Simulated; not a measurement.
Values are calculated unless marked as measured or tabulated.
Pb IV, 79 electrons, occupied as [Xe] 4f14 5d10 6s1. Level of theory: scalar-relativistic Kohn-Sham, PBE, spin-polarised, spherical densities, finite nucleus; open shells are filled with parallel spins first (spin-orbit coupling, left out, can overturn this in heavy ions); Fermi nuclear charge, rms radius 5.5012 fm (a radial shooting solver on a logarithmic mesh with Libxc functionals).

Local quantities along the radius. ELF = 1/(1 + alpha^2) is the electron localisation function; alpha = (tau - tau_W)/tau_unif compares the Pauli kinetic energy density with that of the uniform gas (summed over spins). tau is taken from the large components.

| r (bohr) | ELF | alpha |
|---|---|---|
| 0.001766 | 0.999 | 0.02800 |
| 0.002393 | 0.999 | 0.03371 |
| 0.003217 | 0.998 | 0.04294 |
| 0.00436 | 0.996 | 0.05965 |
| 0.005909 | 0.992 | 0.09189 |
| 0.007945 | 0.976 | 0.1580 |
| 0.01077 | 0.909 | 0.3159 |
| 0.01459 | 0.679 | 0.6875 |
| 0.01962 | 0.386 | 1.262 |
| 0.02659 | 0.367 | 1.313 |
| 0.03604 | 0.613 | 0.7946 |
| 0.04845 | 0.742 | 0.5892 |
| 0.06566 | 0.572 | 0.8658 |
| 0.08899 | 0.349 | 1.367 |
| 0.1196 | 0.584 | 0.8445 |
| 0.1622 | 0.696 | 0.6604 |
| 0.2198 | 0.330 | 1.426 |
| 0.2955 | 0.484 | 1.032 |
| 0.4004 | 0.717 | 0.6277 |
| 0.5427 | 0.459 | 1.085 |
| 0.7355 | 0.366 | 1.317 |
| 0.9889 | 0.666 | 0.7079 |
| 1.34 | 0.582 | 0.8470 |
| 1.816 | 0.358 | 1.340 |
| 2.442 | 0.223 | 1.865 |
| 3.309 | 0.118 | 2.736 |
| 4.485 | 0.027 | 6.031 |
| 6.03 | 0.001 | 27.91 |

On this mesh the ELF has minima near r = 0.023, 0.089, 0.26, 0.63 bohr, which separate the shells, and maxima near 0.048 (0.74), 0.14 (0.70), 0.40 (0.72), 0.99 (0.67).

Timing: the calculation behind this took 0.41 s on one thread (processor not recorded).
